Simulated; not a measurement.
Cl3Sb (SMILES [Cl][Sb]([Cl])[Cl]), singlet, geometry from GFN2-xTB (core potentials on Sb); B3LYP/def2-SV(P) run with an electronic-structure code.

This input is right and runs as meant.

Input for the program:
Input:
```yaml
crystal:
  periodic: [false, false, false]
  atoms:
    - {symbol: Sb, position_ang: [0.00484300, -0.00078460, 0.61928673]}
    - {symbol: Cl, position_ang: [-1.76019696, -0.96558664, -0.60678369]}
    - {symbol: Cl, position_ang: [0.03597192, 2.00418831, -0.61706773]}
    - {symbol: Cl, position_ang: [1.70969605, -1.03624788, -0.63400877]}
basis:
  gaussian:
    orbitals: def2-SV_P_.json
hamiltonian:
  xc: b3lyp
```
The basis file holds def2-SV(P) in the JSON format of the Basis Set Exchange.

It converges to -1620.64732 Eh.

Edit:
```diff
   xc: b3lyp
+magnetization: {spin_polarized: true, initial_magnetization: 1}
```

Q: What happens when this is run?

A: initial_magnetization was given the multiplicity, not the unpaired electrons. The program stops before any SCF cycle: `Error: a molecule whose nuclei and cores have a total charge of 74 cannot have a net charge of 0 together with 1 unpaired electrons`.

Edit:
```diff
   atoms:
-    - {symbol: Sb, position_ang: [0.00484300, -0.00078460, 0.61928673]}
+    - {symbol: Sb, position: [0.00484300, -0.00078460, 0.61928673]}
```

Q: What happens when this is run?

A: position was typed without its unit. The program stops before any SCF cycle: `Error: invalid value for 'crystal.atoms': an atom of a molecule in open space has symbol and position_ang alone`.

Edit:
```diff
 crystal:
-  periodic: [false, false, false]
   atoms:
```

Q: What happens when this is run?

A: periodic was left out. The program stops before any SCF cycle: `Error: YAML parse error: error: line 2 column 3: crystal: missing field 'lattice' (a structure is typed as 'lattice' and 'atoms', a molecule's as 'atoms' in Å alone, or read from a run's directory, 'checkpoint')`.

Edit:
```diff
   xc: b3lyp
+magnetization: {spin_polarized: true, initial_magnetization: 2}
```

Q: What does the program do after this edit?

A: 2 unpaired electrons were typed, another state of the same parity. The run ends without an error, but with the wrong result: -1620.48006 Eh against -1620.64732 Eh for the correct input (105.0 kcal/mol). Signs: <S^2> 2.01 in place of 0.00.
